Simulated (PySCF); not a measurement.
# Electron correlation in Ga⁺ (gallium, charge +1)

[Ar] 3d10 4s1 4p1, high-spin 3P determinant (an excited configuration). Calculation: PySCF 2.14, in def2-TZVPPD (7s5p5d1f, 54 functions); the non-relativistic Hamiltonian (point nucleus). Frozen: [Ar] 3d10; 2 electrons correlated.

With two correlated electrons CCSD is exact within the correlated space (frozen core and kept virtual orbitals).

```csv
level,correlation energy (mhartree)
CCSD,-3.90
```

Diagnostics: T1 = 0.0029, D1 = 0.0049, largest double amplitude 0.029.

Cost of the coupled-cluster step: about 0.5 core-seconds, for 2 correlated electrons.
